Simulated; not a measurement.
Question: These are the eigenvalues of the occupied orbitals of an atom or ion with whole-number occupations (hartree). Method: Dirac Kohn-Sham, LDA (Slater exchange, Perdew-Wang correlation), spin-unpolarised, spherical densities, finite nucleus; Fermi nuclear charge, rms radius of each element as measured or else 0.836 A^(1/3) + 0.57 fm; computed with a radial shooting solver on a logarithmic mesh with Libxc functionals.

orbital  eigenvalue
1s1/2     -4475.594
2s1/2     -843.0294
2p1/2     -814.7479
2p3/2     -658.3302
3s1/2     -214.4305
3p1/2     -201.2905
3p3/2     -165.0532
3d3/2     -143.9323
3d5/2     -136.6601
4s1/2     -55.42875
4p1/2     -49.42333
4p3/2     -39.86291
4d3/2     -30.21862
4d5/2     -28.47117
4f5/2     -15.77000
4f7/2     -15.30594
5s1/2     -12.58115
5p1/2     -10.19599
5p3/2      -7.85591
5d3/2      -4.33998
5d5/2      -3.99104
6s1/2      -2.00535
6p1/2      -1.30385
6p3/2      -0.91961
5f5/2      -0.31269
5f7/2      -0.27178
6d3/2      -0.17874
6d5/2      -0.15515
7p1/2      -0.11148
7p3/2      -0.08084

Which element is it, and in what charge state? The configuration may be excited. Open shells, if any, are shared by 2j + 1.

Answer: Z = 94, plutonium, charge 0: Pu in [Rn] 5f5 6d1 7p2. The list shows which subshells hold electrons but not how many an open one holds; the 1s level, -4475.6 hartree, gives Z - s = 94.6 by -(Z - s)^2/2, which with screening and relativity narrows Z to a few neighbours, and the depths of the outer levels then fix element, charge and occupations together.

Timing: the run behind this took 0.29 s of wall time on one thread (processor not recorded).
